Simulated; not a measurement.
All-electron atom: the sulfur ion S1.5+ in [Ne] 3s2 3p(up 2, down 0.5) (fractional occupations, a model configuration).

Calculated with a radial shooting solver on a logarithmic mesh with Libxc functionals: non-relativistic Kohn-Sham, SCAN, spin-polarised, spherical densities, point nucleus; meta-GGA in the generalised Kohn-Sham scheme.

Energy parts (eV):
| part | energy |
|---|---|
| total | -10811.907 |
| kinetic | 10799.196 |
| electron-nucleus | -25471.931 |
| Hartree | 4544.021 |
| exchange-correlation | -683.193 |

Orbitals (lengths in bohr, moments of r in powers of bohr; r(max) is where P^2 peaks):
orbital,occ.,eigenvalue (eV),<r^2>,r(max),<r>
1s up,1,-2430.013,0.01274,0.06374,0.09732
1s down,1,-2429.661,0.01273,0.06373,0.09731
2s up,1,-233.8960,0.2725,0.3891,0.4787
2s down,1,-233.6917,0.2724,0.3894,0.4788
2p up,3,-178.0387,0.2437,0.3265,0.4417
2p down,3,-177.6360,0.2435,0.3269,0.4418
3s up,1,-34.9964,2.997,1.389,1.616
3s down,1,-32.5567,3.051,1.389,1.628
3p up,2,-23.3355,3.822,1.522,1.812
3p down,0.5,-21.0388,3.958,1.524,1.839

The highest occupied level is 3p down at -21.039 eV. The density falls to 0.001 e/bohr^3 at r = 3.53 bohr.

Timing: the run behind this took 0.16 s on one thread (processor not recorded).
